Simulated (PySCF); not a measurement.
C₇H₇, charge +1, singlet, geometry from GFN2-xTB (a state made from the parent by changing its charge). Base run: CCSD(T)/STO-3G in PySCF.

Input for PySCF:
```python
from pyscf import gto, scf, cc

mol = gto.Mole()
mol.atom = '''
    C     2.341298   -0.216557    0.050682
    C     0.983721   -0.090989    0.021295
    C     0.365458    1.203046   -0.097174
    C    -0.998848    1.314949   -0.125493
    C    -1.796707    0.166185   -0.038893
    C    -1.227442   -1.109030    0.077300
    C     0.134192   -1.249261    0.107990
    H     2.990704    0.645080   -0.013569
    H     2.818365   -1.182385    0.139319
    H     0.997658    2.076426   -0.162660
    H    -1.467050    2.283766   -0.214261
    H    -2.873171    0.265752   -0.062196
    H    -1.868696   -1.975229    0.142052
    H     0.592154   -2.223475    0.197075
'''
mol.basis = 'sto-3g'
mol.charge = 1
mol.spin = 0
mol.verbose = 4
mol.build()

mf = scf.RHF(mol)
mf.kernel()

mycc = cc.CCSD(mf)
mycc.kernel()
et = mycc.ccsd_t()
print('E(CCSD(T)) = %.10f' % (mycc.e_tot + et))
mf.analyze()
```

The base run was repeated with changes; each row names its change, and settings that it needs were set with it.

```
change                      ΔE vs base (kcal/mol)  MP2 correlation (Eh)  CC correlation without the perturbative part (Eh)  basis functions
--------------------------  ---------------------  --------------------  -------------------------------------------------  ---------------
base                                        0.000              -0.40373                                           -0.48003               42
cc.iterative_damping = 0.8                  0.001              -0.40373                                           -0.48003               42
frozen = 8                                      ?                     ?                                                  ?               42
method = mp2                                    ?              -0.40373                                                  -               42
method = ccsd                                   ?              -0.40373                                           -0.48003               42
cc.conv_tol = 1e-9                          0.001              -0.40373                                           -0.48003               42
cart = on                                   0.000              -0.40373                                           -0.48003               42
cc.diis_space = 3                           0.001              -0.40373                                           -0.48003               42
cc.conv_tol = 1e-5                          0.000              -0.40373                                           -0.48003               42
cc.diis_space = 10                          0.001              -0.40373                                           -0.48003               42
```

Question: Fill in the missing entries.

Answer: 
- frozen = 8, ΔE vs base (kcal/mol): 20.37
- frozen = 8, MP2 correlation (Eh): -0.37871
- frozen = 8, CC correlation without the perturbative part (Eh): -0.44803
- method = mp2, ΔE vs base (kcal/mol): 56.86
- method = ccsd, ΔE vs base (kcal/mol): 8.98
